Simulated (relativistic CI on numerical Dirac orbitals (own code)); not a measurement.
## Radial parameters of Cf+

Method of calculation: Dirac-Coulomb-Breit CI, orbitals from a KLI potential per configuration, model QED, valence Slater integrals scaled by 0.85, P86 correlation energy added to each configuration (own radial code, finite nucleus).

Slater integrals F^k, G^k are unscaled and averaged over j, outside the closed core [Rn]; ζ comes from projecting the Hamiltonian with its Breit term on Σ l·s of the shell.

- 5f10 7s: F^2(5f,5f) = 82098, F^4(5f,5f) = 53154, F^6(5f,5f) = 38874, ζ(5f) = 3407, G^3(5f,7s) = 3882.6 cm⁻¹; <r>(5f) = 1.2, <r^2>(5f) = 1.808, <r>(7s) = 3.682, <r^2>(7s) = 15.27 (bohr units).
- 5f10 6d: F^2(5f,5f) = 81670, F^4(5f,5f) = 52845, F^6(5f,5f) = 38638, ζ(5f) = 3419.2, F^2(5f,6d) = 23218, F^4(5f,6d) = 11734, G^1(5f,6d) = 13656, G^3(5f,6d) = 9684.2, G^5(5f,6d) = 7137.5, ζ(6d) = 525.81 cm⁻¹; <r>(5f) = 1.206, <r^2>(5f) = 1.829, <r>(6d) = 3.118, <r^2>(6d) = 11.64 (bohr units).
- 5f10 7p: F^2(5f,5f) = 82610, F^4(5f,5f) = 53514, F^6(5f,5f) = 39144, ζ(5f) = 3392.5, F^2(5f,7p) = 7190.1, G^2(5f,7p) = 1819.8, G^4(5f,7p) = 1597.1, ζ(7p) = 4109.2 cm⁻¹; <r>(5f) = 1.193, <r^2>(5f) = 1.771, <r>(7p) = 5.084, <r^2>(7p) = 29.05 (bohr units).

In this model ζ of a weakly bound d, f or g electron outside closed shells comes out too small, for d by up to a factor of two or three and at times with the wrong sign; that of an outer p electron is too small as well.

For a near-neutral ion this model can misplace configurations by up to about 10,000 cm⁻¹ (more where the count of f electrons changes) and terms by 10 to 25 % of their spread. Rates follow the energies as ν³ (E1, M1) or ν⁵ (E2), so they and the lifetimes can be off by large factors. The fine structure of a lone outer electron comes out too small, for d and f at times inverted, and misplaced configurations move strength between like terms. 3 of the 15 excited levels that our extract of the measured tables holds in this range could be paired (the sources list more); they are missed by 2391 cm⁻¹ on average and 3409 at most, and levels without a partner can miss by more. Some levels of the ground configuration have no partner and can miss by 10 % or more.

Averages of the first 7 configurations, taken without configuration mixing, which lowers the lowest level and can move excited configurations by several eV; other configurations of the list can lie among them:

| Configuration | Parity | States | Average energy above the lowest level (eV) |
| --- | --- | --- | --- |
| 5f10 7s | even | 2002 | 5.4 |
| 5f10 6d | even | 10010 | 8.0 |
| 5f10 7p | odd | 6006 | 9.2 |
| 5f9 7s2 | odd | 2002 | 7.4 |
| 5f11 | odd | 364 | 8.1 |
| 5f10 8s | even | 2002 | 11.7 |
| 5f10 8p | odd | 6006 | 13.0 |

The run behind this needed 3.1 s of wall time on one thread (processor not recorded).
